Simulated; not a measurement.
Reaction (ligand exchange at the Si–N bond): `C[Si](C)(N)O` + PH₃ → `C[Si](C)(O)P` + NH₃

Gas-phase electronic energies from the program, PBE0-D4/def2-TZVP geometries. CCSD(T)/CBS is the MP2 limit (def2-TZVPP, def2-QZVPP) plus CCSD(T) − MP2 in def2-TZVPP, frozen cores. This one scheme is used for every species. DFT in def2-TZVPP. B3LYP here is the variant with VWN-RPA as its local correlation; programs differ in this. Each species was taken in one conformer, which may not be the lowest.

`C[Si](C)(N)O`:

Cartesian coordinates in Å:
```
C 0.677 1.031 1.277
Si -0.130 -0.224 0.166
C 0.814 -0.435 -1.430
N -1.747 0.149 -0.285
O -0.128 -1.605 1.077
H 0.084 1.186 2.182
H 1.671 0.698 1.587
H 0.782 1.995 0.771
H 0.860 0.500 -1.995
H 1.840 -0.750 -1.225
H 0.353 -1.193 -2.068
H -1.952 0.518 -1.198
H -2.435 0.439 0.390
H -0.688 -2.310 0.751
```

PH₃:

Cartesian coordinates in Å:
```
P -0.480 0.072 0.319
H 0.708 -0.518 0.828
H 0.222 1.152 -0.279
H -0.450 -0.706 -0.868
```

`C[Si](C)(O)P`:

Z-matrix (Å, degrees):
```
C
Si 1 1.869
H 1 1.093 2 110.8
H 1 1.095 2 111.0 3 -119.5
H 1 1.092 2 111.1 3 120.1
C 2 1.867 1 109.9 3 59.9
O 2 1.657 1 110.2 3 -177.1
P 2 2.255 1 113.8 3 -61.8
H 6 1.093 2 111.1 1 -61.4
H 6 1.094 2 110.9 1 58.3
H 6 1.092 2 110.9 1 178.3
H 7 0.958 2 117.5 1 -45.2
H 8 1.423 2 92.6 1 53.6
H 8 1.421 2 94.0 1 -39.8
```

NH₃:

```xyz
4

N     0.258    0.002    0.114
H    -0.382   -0.580    0.640
H    -0.145    0.930    0.080
H     0.269   -0.352   -0.835
```

```
             level  ΔE (kJ/mol)
            PBE-D4         34.3
         r2SCAN-D4         45.2
            B2PLYP         52.4
               PBE         37.3
             B3LYP         53.2
     HF/def2-TZVPP         66.2
CCSD(T)/def2-TZVPP         49.6
      HF/CBS(def2)         66.8
```

(1) What does CCSD(T)/CBS give? (Best estimate.)

Largest T1 diagnostic among the species: 0.013.

## Answers

(1) The calculation gave: +46.7 kJ/mol. The listed levels differ from it by -12.4, -1.5, 5.7, -9.4, 6.5, 19.5, 2.9, 20.1 kJ/mol.

In def2-TZVPP, CCSD(T) changes the Hartree–Fock value by −16.6 kJ/mol (the triples alone add −3.4 kJ/mol) and MP2 changes it by −17.7 kJ/mol. The D4 term adds −5.0 kJ/mol with B3LYP and −2.9 kJ/mol with PBE0; it sums over pairs of atoms, weighted by their polarisabilities, and B3LYP, whose exchange is more repulsive, gets the larger term. From PBE to PBE0 (25 % exact exchange), in def2-TZVPP and without D4, ΔE moves by +4.4 kJ/mol.

CCSD(T)/CBS has its own doubt, a few kJ/mol and more with outer-core shells, so smaller differences from it don't rank the levels.

Wall-clock times of runs on species here (4 to 14 atoms): PBE0-D4/def2-TZVPP single point (4 runs), 0.46 to 4.2 s each on 2 to 4 threads, plus one NVIDIA H100 GPU for one of the runs; PBE-D4/def2-TZVPP single point (4 runs), 0.7 to 3.3 s each on 2 to 4 threads, plus one NVIDIA H100 GPU for one of the runs; CCSD(T)/def2-TZVPP single point (4 runs), 1 s to 14 min each on 2 to 4 threads, plus one NVIDIA H100 GPU for one of the runs; PBE0-D4/def2-TZVP vibrational analysis (3 runs), 7.5 s to 3.8 min each on 2 to 4 threads; CCSD(T)/def2-QZVPP single point (2 runs), 10 s each on 2 threads; MP2/def2-QZVPP single point (2 runs), 3.5 to 35 s each on 2 to 4 threads, plus one NVIDIA H100 GPU for one of the runs. They ran on AMD EPYC 7R13 or Arm Neoverse V2 (where recorded). Some hosts and some GPUs were shared, and the program was a development build.
